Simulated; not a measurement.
Ionisation ladder of thorium, from Th XLV to Th LXVI. Each ion is in the ground configuration listed by NIST, and IE = E(next ion) - E(this ion). All-electron calculation, scalar-relativistic Kohn-Sham, BLYP, spin-polarised, spherical densities, finite nucleus; open shells are filled with parallel spins first (spin-orbit coupling, left out, can overturn this in heavy ions); Fermi nuclear charge, rms radius 5.7848 fm. Program: a radial shooting solver on a logarithmic mesh with Libxc functionals.

species        configuration  E (hartree)  IE, Delta-SCF (eV)  -e(HOMO) (eV)     HOMO  <r> HOMO (bohr)  IE, NIST (eV)       kind  error (eV)
Th XLV             [Kr] 4d10  -25212.5328              2410.9         2378.8       4d            0.329           2390     theory       +20.9
Th XLVI             [Kr] 4d9  -25123.9332              2478.9         2446.7  4d down            0.327           2455     theory       +23.9
Th XLVII            [Kr] 4d8  -25032.8344              2547.3         2514.9  4d down            0.325           2524     theory       +23.3
Th XLVIII           [Kr] 4d7  -24939.2227              2616.0         2583.4  4d down            0.323           2598     theory       +18.0
Th XLIX             [Kr] 4d6  -24843.0859              2685.0         2652.3  4d down            0.321           2669     theory       +16.0
Th L                [Kr] 4d5  -24744.4141              2772.5         2738.8    4d up            0.319           2737     theory       +35.5
Th LI               [Kr] 4d4  -24642.5267              2843.8         2809.9    4d up            0.318           2864     theory       -20.2
Th LII              [Kr] 4d3  -24538.0200              2915.4         2881.4    4d up            0.316           2935     theory       -19.6
Th LIII             [Kr] 4d2  -24430.8808              2987.3         2953.2    4d up            0.314           3013     theory       -25.7
Th LIV              [Kr] 4d1  -24321.0985              3059.4         3025.2    4d up            0.312           3086     theory       -26.6
Th LV                   [Kr]  -24208.6664              3451.7         3418.8       4p            0.314           3375     theory       +76.7
Th LVI     [Ar] 3d10 4s2 4p5  -24081.8193              3522.3         3489.7  4p down            0.313           3445     theory       +77.3
Th LVII    [Ar] 3d10 4s2 4p4  -23952.3753              3592.3         3560.0  4p down            0.311           3522     theory       +70.3
Th LVIII   [Ar] 3d10 4s2 4p3  -23820.3590              3682.6         3648.8    4p up            0.310           3593     theory       +89.6
Th LIX     [Ar] 3d10 4s2 4p2  -23685.0268              3754.9         3721.3    4p up            0.309           3943     theory      -188.1
Th LX      [Ar] 3d10 4s2 4p1  -23547.0356              3826.3         3793.3    4p up            0.307           4025     theory      -198.7
Th LXI         [Ar] 3d10 4s2  -23406.4222              4251.8         4218.4       4s            0.295           4230     theory       +21.8
Th LXII        [Ar] 3d10 4s1  -23250.1724              4334.5         4300.3    4s up            0.294           4313  semi-emp.       +21.5
Th LXIII           [Ar] 3d10  -23090.8840              7045.7         6968.3       3d            0.137           6972     theory       +73.7
Th LXIV             [Ar] 3d9  -22831.9589              7210.1         7132.3  3d down            0.137           7130     theory       +80.1
Th LXV              [Ar] 3d8  -22566.9909              7375.5         7297.2  3d down            0.136           7299     theory       +76.5
Th LXVI             [Ar] 3d7  -22295.9473              7541.5         7462.9  3d down            0.135           7480     theory       +61.5

Reference values: NIST Atomic Spectra Database (exp. = measured, semi-emp. = semi-empirical, theory = theoretical value adopted there). The ionisation energy per charge of the ion left behind rises most, in proportion, at Th LXIII ([Ar] 3d10), from 69.911 to 111.84 eV. Open shells are spherical and high-spin; term and fine-structure splittings are not resolved. Spin-orbit splitting is averaged out at the scalar-relativistic level.

Cost: 23 timed runs behind this needed 0.14 to 0.21 s of wall time each (median 0.19 s), on one thread (processor not recorded).
